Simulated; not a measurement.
The gradient vanishes at this geometry of SiFCl3 (point group C3v).

```xyz
5

Si     0.0445     0.0000     0.0649
F      1.1570     0.0000     1.2078
Cl     0.2906     1.6706    -1.0650
Cl    -1.7828     0.0000     0.9532
Cl     0.2906    -1.6706    -1.0650
```
Charge 0, spin multiplicity 1.

Q: Is this stationary point a minimum or a saddle point for PBE/def2-TZVP, restricted? Give the evidence from the Hessian.

A: Minimum. Vibrational wavenumbers (cm⁻¹): 154, 154, 224, 263, 263, 441 (the lowest ones).
